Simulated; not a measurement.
Ionisation ladder of neptunium, from Np to Np21+. Each ion is in the ground configuration listed by NIST, and IE = E(next ion) - E(this ion). Method: scalar-relativistic Kohn-Sham, PBE, spin-unpolarised, spherical densities, point nucleus; computed with a radial shooting solver on a logarithmic mesh with Libxc functionals.

| species | configuration | E (hartree) | IE, Delta-SCF (eV) | -e(HOMO) (eV) | HOMO | <r> HOMO (bohr) | IE, NIST (eV) | kind | error (eV) |
|---|---|---|---|---|---|---|---|---|---|
| Np | [Rn] 5f4 6d1 7s2 | -28767.3260 | 6.817 | 2.263 | 6d | 3.25 | 6.266 | exp. | +0.551 |
| Np+ | [Rn] 5f4 6d1 7s1 | -28767.0754 | 10.027 | 7.896 | 6d | 2.91 | 11.5 | semi-emp. | -1.473 |
| Np2+ | [Rn] 5f5 | -28766.7069 | 20.575 | 14.322 | 5f | 1.46 | 19.7 | semi-emp. | +0.875 |
| Np3+ | [Rn] 5f4 | -28765.9508 | 34.203 | 27.069 | 5f | 1.35 | 33.8 | semi-emp. | +0.403 |
| Np4+ | [Rn] 5f3 | -28764.6939 | 49.301 | 41.484 | 5f | 1.27 | 48 | theory | +1.301 |
| Np5+ | [Rn] 5f2 | -28762.8821 | 65.613 | 57.218 | 5f | 1.22 | 65 | theory | +0.613 |
| Np6+ | [Rn] 5f1 | -28760.4709 | 94.660 | 74.080 | 5f | 1.17 | 92 | theory | +2.660 |
| Np7+ | [Hg] 5f1 6p5 | -28756.9922 | 108.58 | 89.245 | 5f | 1.15 | 107 | theory | +1.6 |
| Np8+ | [Hg] 5f1 6p4 | -28753.0021 | 122.82 | 104.89 | 5f | 1.12 | 121 | theory | +1.8 |
| Np9+ | [Hg] 5f1 6p3 | -28748.4885 | 137.37 | 120.98 | 5f | 1.10 | 136 | theory | +1.4 |
| Np10+ | [Hg] 5f1 6p2 | -28743.4404 | 147.58 | 137.50 | 5f | 1.09 | 151 | theory | -3.4 |
| Np11+ | [Hg] 6p2 | -28738.0168 | 169.37 | 161.82 | 6p | 1.46 | 179 | theory | -9.6 |
| Np12+ | [Hg] 6p1 | -28731.7927 | 184.84 | 177.17 | 6p | 1.44 | 196 | theory | -11.2 |
| Np13+ | [Hg] | -28725.0001 | 238.42 | 229.61 | 6s | 1.26 | 233 | theory | +5.4 |
| Np14+ | [Xe] 4f14 5d10 6s1 | -28716.2384 | 256.45 | 247.52 | 6s | 1.24 | 252 | theory | +4.5 |
| Np15+ | [Xe] 4f14 5d10 | -28706.8139 | 360.65 | 347.40 | 5d | 0.817 | 355 | theory | +5.6 |
| Np16+ | [Xe] 4f14 5d9 | -28693.5603 | 387.90 | 374.44 | 5d | 0.808 | 382 | theory | +5.9 |
| Np17+ | [Xe] 4f14 5d8 | -28679.3053 | 415.59 | 401.93 | 5d | 0.799 | 408 | theory | +7.6 |
| Np18+ | [Xe] 4f14 5d7 | -28664.0326 | 443.72 | 429.86 | 5d | 0.791 | 438 | theory | +5.7 |
| Np19+ | [Xe] 4f14 5d6 | -28647.7264 | 472.26 | 458.21 | 5d | 0.782 | 466 | theory | +6.3 |
| Np20+ | [Xe] 4f14 5d5 | -28630.3711 | 501.21 | 486.98 | 5d | 0.774 | 495 | theory | +6.2 |
| Np21+ | [Xe] 4f14 5d4 | -28611.9520 | 530.55 | 516.14 | 5d | 0.766 | 535 | theory | -4.5 |

Reference values: NIST Atomic Spectra Database (exp. = measured, semi-emp. = semi-empirical, theory = theoretical value adopted there). The ionisation energy per charge of the ion left behind rises most, in proportion, at Np2+ ([Rn] 5f5), from 5.014 to 6.858 eV. Against the entries that are not theoretical the mean signed error is +0.4 % and the largest -12.8 %. Spin polarisation and multiplet splitting are left out, so open shells lie too high by an amount that depends on their filling. Spin-orbit splitting is averaged out at the scalar-relativistic level.

Beside tabulated values, note that spin-unpolarised runs miss the spin-polarisation part of the exchange energy of open shells, and scalar-relativistic runs lack spin-orbit coupling.

Timing: 23 timed runs behind this took 0.15 to 0.21 s of wall time each (median 0.17 s), on one thread (processor not recorded).
